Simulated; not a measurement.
C₃H₈O₂, charge +2, singlet, at a GFN2-xTB geometry of the parent state (a state made from the parent by changing its charge); PBE0/6-31G.

Here is a job for the program.
Input:
```yaml
crystal:
  periodic: [false, false, false]
  atoms:
    - {symbol: C, position_ang: [1.81426179, 0.09406184, 0.39240456]}
    - {symbol: C, position_ang: [0.44933079, 0.41970845, -0.12989931]}
    - {symbol: O, position_ang: [-0.26653974, 1.33745720, 0.54478004]}
    - {symbol: C, position_ang: [-0.47729955, -1.00567937, -0.14957349]}
    - {symbol: O, position_ang: [-1.60068711, -0.83176109, -0.84307436]}
    - {symbol: H, position_ang: [2.43337789, 0.99299772, 0.30055944]}
    - {symbol: H, position_ang: [1.80659021, -0.18341774, 1.44661806]}
    - {symbol: H, position_ang: [2.29308471, -0.69394527, -0.18094597]}
    - {symbol: H, position_ang: [0.42551817, 0.67055383, -1.20030474]}
    - {symbol: H, position_ang: [0.04101484, 1.49507836, 1.45425721]}
    - {symbol: H, position_ang: [0.16087263, -1.72346247, -0.67132052]}
    - {symbol: H, position_ang: [-0.60421294, -1.22951919, 0.91565746]}
    - {symbol: H, position_ang: [-2.33618881, -0.42239982, -0.35575692]}
basis:
  gaussian:
    orbitals: 6-31G
hamiltonian:
  xc: pbe0
total_charge: 2
```

It wrote (shortened):

```
Functional definition: PBE0
787 factors; integrals over basis functions are off by at most 2.4e-4 eV
mean field evaluation 1: about -7284.3647 eV, gradient 8.6e1 eV
mean field evaluation 2: about -7270.8025 eV, gradient 1.2e2 eV
mean field evaluation 4: about -7298.8720 eV, gradient 6.2e0 eV
mean field evaluation 8: about -7299.2412 eV, gradient 1.2e0 eV
mean field evaluation 16: about -7299.2455 eV, gradient 7.8e-4 eV
mean field -7299.24551602 eV, -268.2423251073 hartree, gradient 2.4e-5 eV, S^2 0.000000; 0 other end points of the search recorded, 0 dependent functions left out
reference -7299.24553422 eV, -268.2423257762 hartree; 20, 20 occupied and 41, 41 virtual orbitals, 787 factors
Total energy: -7299.24553422 eV, -268.2423257762 hartree
```
